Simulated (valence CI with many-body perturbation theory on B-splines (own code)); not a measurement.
**Forbidden lines of Ts XIII**

Level of theory: relativistic CI+MBPT: five valence electrons over a frozen Dirac-Fock core [Rn] 5f14, a basis of 7 s, 7 p, 8 d, 6 f, 4 g, 1 h functions for each j, with the one-electron correlation potential Σ1 (screened to all orders), the two-electron term Σ2, the three-electron term Σ3, Breit, model QED; selected single and double excitations, second order for the rest, scaled by the run's own slope (own B-spline code, finite nucleus).

No measured levels were compared; by estimate terms of the open shell hold to 2 to 4 % of their energy, and close levels can change places. Core correlation moves these levels by up to 18000 cm⁻¹, and in measured spectra 5 to 20 % of such shifts remained as error; rates that hang on mixing are uncertain with them. Among the levels kept, up to 490 cm⁻¹ of a level comes from second order outside the variational space, and about a tenth of that is noise between levels of different J, which matters for small intervals. Only levels of the ground parity were solved; by the run's estimate the other parity begins above the list, which can be wrong where configurations are misplaced. The start configuration was taken from a lighter ion of the sequence.

Lines 1 to 50 of 120 in falling wavelength, among levels below 276430 cm⁻¹, chosen from the decays that carry over 1 % of a level's rate. Wavelengths and rates use the calculated energies, so an error of 2000 cm⁻¹ moves a line at 25120 Å by 50 % and its rate by three times that or more. Electric multipoles are in the length gauge, E1 and E2 with the static RPA response of the core. S is in atomic units (e²a₀⁴ for E2 and M2, e²a₀⁶ for E3), for M1 in squared Bohr magnetons. Weak lines are less certain than strong ones. Lines between different terms over intervals too small for the method are left out, as are lines whose strength nearly cancels.

Levels are named by their leading jj configuration (3d3/2^4 stands for four electrons in 3d with j = 3/2), which in mixed levels can hold well under half, so a name can repeat and another be missing. Letters in brackets count levels of one name in rising energy.

| λ vac (Å) | Upper | Lower | Type | A (s⁻¹) | S (a.u.) |
| --- | --- | --- | --- | --- | --- |
| 25120 | (6d3/2^3 6d5/2^2) J=9/2 | (6d3/2^3 6d5/2^2) J=11/2 | M1 | 5.51e-01 | 3.24e+00 |
| 25020 | (6d3/2^3 6d5/2^2) J=11/2 | (6d3/2^3 6d5/2^2) J=7/2 [a] | E2 | 3.61e-07 | 3.79e-02 |
| 15800 | (6d3/2^3 6d5/2^2) J=7/2 [b] | (6d3/2^3 6d5/2^2) J=5/2 [b] | M1 | 1.64e+00 | 1.92e+00 |
| 12540 | (6d3/2^3 6d5/2^2) J=9/2 | (6d3/2^3 6d5/2^2) J=7/2 [a] | M1 | 5.31e+00 | 3.88e+00 |
| 11260 | (6d3/2^3 6d5/2^2) J=5/2 [b] | (6d3/2^3 6d5/2^2) J=3/2 [a] | M1 | 5.79e+00 | 1.84e+00 |
| 8834 | (6d3/2^3 6d5/2^2) J=1/2 | (6d3/2^3 6d5/2^2) J=3/2 [a] | M1 | 3.48e+01 | 1.78e+00 |
| 7174 | (6d3/2^3 6d5/2^2) J=7/2 [a] | (6d3/2^3 6d5/2^2) J=5/2 [a] | M1 | 2.59e+01 | 2.84e+00 |
| 6028 | (6d3/2^3 6d5/2^2) J=7/2 [b] | (6d3/2^3 6d5/2^2) J=7/2 [a] | M1 | 9.03e+00 | 5.86e-01 |
| 5532 | (6d3/2^2 6d5/2^3) J=1/2 [b] | (6d3/2^2 6d5/2^3) J=3/2 [a] | M1 | 6.55e+01 | 8.22e-01 |
| 5181 | (6d3/2^2 6d5/2^3) J=7/2 [b] | (6d3/2^2 6d5/2^3) J=7/2 [a] | M1 | 1.92e+01 | 7.91e-01 |
| 5045 | (6d3/2^2 6d5/2^3) J=9/2 [c] | (6d3/2^2 6d5/2^3) J=9/2 [b] | M1 | 4.95e+01 | 2.36e+00 |
| 4959 | (6d3/2^3 6d5/2^2) J=3/2 [b] | (6d3/2^3 6d5/2^2) J=1/2 | M1 | 8.71e+00 | 1.57e-01 |
| 4424 | (6d3/2^3 6d5/2^2) J=3/2 [b] | (6d3/2^3 6d5/2^2) J=5/2 [b] | M1 | 2.57e+01 | 3.29e-01 |
| 4132 | (6d3/2^3 6d5/2^2) J=5/2 [b] | (6d3/2^3 6d5/2^2) J=5/2 [a] | M1 | 1.22e+02 | 1.92e+00 |
| 4063 | (6d3/2^2 6d5/2^3) J=3/2 [c] | (6d3/2^2 6d5/2^3) J=1/2 [b] | M1 | 3.74e+01 | 3.72e-01 |
| 3318 | (6d3/2^2 6d5/2^3) J=1/2 [a] | (6d3/2^3 6d5/2^2) J=3/2 [b] | M1 | 2.27e+02 | 6.16e-01 |
| 3200 | (6d3/2^2 6d5/2^3) J=3/2 [c] | (6d3/2^2 6d5/2^3) J=5/2 [c] | M1 | 8.52e+01 | 4.14e-01 |
| 3176 | (6d3/2^3 6d5/2^2) J=3/2 [b] | (6d3/2^3 6d5/2^2) J=3/2 [a] | M1 | 6.24e+01 | 2.97e-01 |
| 3142 | (6d3/2^2 6d5/2^3) J=3/2 [b] | (6d3/2^2 6d5/2^3) J=5/2 [a] | M1 | 3.16e+01 | 1.45e-01 |
| 2949 | (6d3/2^2 6d5/2^3) J=3/2 [a] | (6d3/2^3 6d5/2^2) J=3/2 [b] | M1 | 1.35e+02 | 5.12e-01 |
| 2893 | (6d3/2^2 6d5/2^3) J=5/2 [b] | (6d3/2^3 6d5/2^2) J=3/2 [b] | M1 | 1.66e+02 | 8.93e-01 |
| 2240 | (6d3/2^2 6d5/2^3) J=9/2 [a] | (6d3/2^3 6d5/2^2) J=7/2 [b] | M1 | 4.72e+02 | 1.97e+00 |
| 2205 | (6d3/2^2 6d5/2^3) J=5/2 [c] | (6d3/2^3 6d5/2^2) J=3/2 [b] | M1 | 1.07e+03 | 2.56e+00 |
| 2180 | (6d3/2^2 6d5/2^3) J=5/2 [d] | (6d3/2^2 6d5/2^3) J=5/2 [b] | M1 | 2.14e+02 | 4.94e-01 |
| 2147 | (6d3/2^2 6d5/2^3) J=5/2 [a] | (6d3/2^3 6d5/2^2) J=3/2 [a] | M1 | 1.54e+02 | 3.38e-01 |
| 2136 | (6d3/2^3 6d5/2^2) J=3/2 [b] | (6d3/2^3 6d5/2^2) J=5/2 [a] | M1 | 5.49e+01 | 7.93e-02 |
| 2130 | (6d3/2^2 6d5/2^3) J=7/2 [a] | (6d3/2^3 6d5/2^2) J=5/2 [b] | M1 | 8.19e+02 | 2.34e+00 |
| 2085 | (6d3/2^2 6d5/2^3) J=5/2 [a] | (6d3/2^3 6d5/2^2) J=7/2 [a] | M1 | 5.91e+02 | 1.19e+00 |
| 2074 | (6d3/2^3 6d5/2^2) J=5/2 [a] | (6d3/2^4 6d5/2) J=5/2 | M1 | 4.00e+03 | 7.93e+00 |
| 2031 | (6d3/2^2 6d5/2^3) J=7/2 [a] | (6d3/2^3 6d5/2^2) J=9/2 | M1 | 1.12e+03 | 2.77e+00 |
| 1988 | (6d3/2^2 6d5/2^3) J=1/2 [a] | (6d3/2^3 6d5/2^2) J=1/2 | M1 | 1.98e+03 | 1.15e+00 |
| 1967 | (6d3/2^2 6d5/2^3) J=5/2 [b] | (6d3/2^3 6d5/2^2) J=7/2 [b] | M1 | 5.52e+02 | 9.35e-01 |
| 1924 | (6d3/2^2 6d5/2^3) J=1/2 [b] | (6d3/2^3 6d5/2^2) J=3/2 [b] | M1 | 9.71e+01 | 5.12e-02 |
| 1911 | (6d3/2^2 6d5/2^3) J=11/2 | (6d3/2^3 6d5/2^2) J=9/2 | M1 | 5.22e+02 | 1.62e+00 |
| 1895 | (6d3/2 6d5/2^4) J=7/2 [a] | (6d3/2^2 6d5/2^3) J=5/2 [c] | M1 | 7.91e+02 | 1.60e+00 |
| 1878 | (6d3/2^2 6d5/2^3) J=9/2 [a] | (6d3/2^3 6d5/2^2) J=9/2 | M1 | 3.50e+01 | 8.58e-02 |
| 1849 | (6d3/2^2 6d5/2^3) J=3/2 [a] | (6d3/2^3 6d5/2^2) J=1/2 | M1 | 3.84e+02 | 3.60e-01 |
| 1824 | (6d3/2 6d5/2^4) J=7/2 [a] | (6d3/2^2 6d5/2^3) J=9/2 [b] | M1 | 7.18e+02 | 1.29e+00 |
| 1811 | (6d3/2 6d5/2^4) J=5/2 [a] | (6d3/2^2 6d5/2^3) J=3/2 [a] | M1 | 1.00e+03 | 1.32e+00 |
| 1783 | (6d3/2^2 6d5/2^3) J=5/2 [d] | (6d3/2^2 6d5/2^3) J=7/2 [a] | M1 | 6.52e+02 | 8.22e-01 |
| 1776 | (6d3/2^2 6d5/2^3) J=11/2 | (6d3/2^3 6d5/2^2) J=11/2 | M1 | 2.98e+03 | 7.42e+00 |
| 1770 | (6d3/2^2 6d5/2^3) J=3/2 [a] | (6d3/2^3 6d5/2^2) J=5/2 [b] | M1 | 1.68e+03 | 1.38e+00 |
| 1749 | (6d3/2^2 6d5/2^3) J=5/2 [b] | (6d3/2^3 6d5/2^2) J=5/2 [b] | M1 | 1.93e+03 | 2.29e+00 |
| 1748 | (6d3/2^2 6d5/2^3) J=7/2 [a] | (6d3/2^3 6d5/2^2) J=7/2 [a] | M1 | 1.85e+03 | 2.93e+00 |
| 1747 | (6d3/2^2 6d5/2^3) J=9/2 [a] | (6d3/2^3 6d5/2^2) J=11/2 | M1 | 1.13e+03 | 2.24e+00 |
| 1679 | (6d3/2^2 6d5/2^3) J=9/2 [b] | (6d3/2^3 6d5/2^2) J=7/2 [b] | M1 | 5.38e+02 | 9.43e-01 |
| 1669 | (6d3/2^2 6d5/2^3) J=7/2 [b] | (6d3/2^3 6d5/2^2) J=7/2 [b] | M1 | 4.83e+02 | 6.65e-01 |
| 1633 | (6d3/2^2 6d5/2^3) J=9/2 [a] | (6d3/2^3 6d5/2^2) J=7/2 [a] | M1 | 1.77e+03 | 2.85e+00 |
| 1623 | (6d3/2^2 6d5/2^3) J=5/2 [c] | (6d3/2^3 6d5/2^2) J=7/2 [b] | M1 | 1.73e+03 | 1.64e+00 |
| 1623 | (6d3/2^2 6d5/2^3) J=1/2 [a] | (6d3/2^3 6d5/2^2) J=3/2 [a] | M1 | 4.05e+03 | 1.28e+00 |

The run behind this took 12 min of wall time on one thread of Intel Xeon at 2.3 GHz. The host was shared with other jobs.
